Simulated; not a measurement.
Species: Pa LII. Configuration: [Kr] 4d4 (the NIST ground configuration). Calculated with a radial shooting solver on a logarithmic mesh with Libxc functionals: non-relativistic Kohn-Sham, TPSS, spin-polarised, spherical densities, point nucleus; open shells are filled with parallel spins first (spin-orbit coupling, left out, can overturn this in heavy ions); meta-GGA in the generalised Kohn-Sham scheme; relativity is left out, which matters for an element this heavy.

Radial electron density D(r) = 4 pi r^2 rho(r):

| r (bohr) | D(r) (e/bohr) | spin D(r) |
|---|---|---|
| 0.0007903 | 3.700 | -0.0000459 |
| 0.001005 | 5.750 | -0.0000713 |
| 0.001277 | 8.844 | -0.000110 |
| 0.001624 | 13.42 | -0.000166 |
| 0.002064 | 20.02 | -0.000247 |
| 0.002624 | 29.22 | -0.000359 |
| 0.003336 | 41.51 | -0.000504 |
| 0.004207 | 56.39 | -0.000671 |
| 0.005348 | 74.20 | -0.000835 |
| 0.006798 | 92.52 | -0.000881 |
| 0.008642 | 108.1 | -0.000460 |
| 0.01099 | 117.1 | 0.00154 |
| 0.01397 | 117.5 | 0.00876 |
| 0.01775 | 112.2 | 0.0326 |
| 0.02257 | 110.2 | 0.106 |
| 0.02869 | 121.7 | 0.316 |
| 0.03648 | 146.1 | 0.845 |
| 0.04637 | 165.8 | 1.98 |
| 0.05895 | 161.4 | 3.92 |
| 0.07494 | 141.6 | 6.15 |
| 0.09526 | 139.2 | 6.83 |
| 0.1211 | 153.0 | 4.10 |
| 0.154 | 134.1 | 0.237 |
| 0.1942 | 82.61 | 2.25 |
| 0.2468 | 56.25 | 11.7 |
| 0.3138 | 57.08 | 16.9 |
| 0.3989 | 36.57 | 10.7 |
| 0.5071 | 10.22 | 3.00 |
| 0.6446 | 1.070 | 0.330 |
| 0.8195 | 0.03432 | 0.0117 |
| 1.042 | 0.0002570 | 0.000102 |

D(r) has 4 maxima, at r = 0.0125, 0.0502, 0.125, 0.297 bohr, and minima at 0.0212, 0.0859, 0.255 bohr, inside which lie 1.91, 11.38, 29.52 electrons.

Cost: the calculation behind this took 0.17 s of wall time on one thread (processor not recorded).
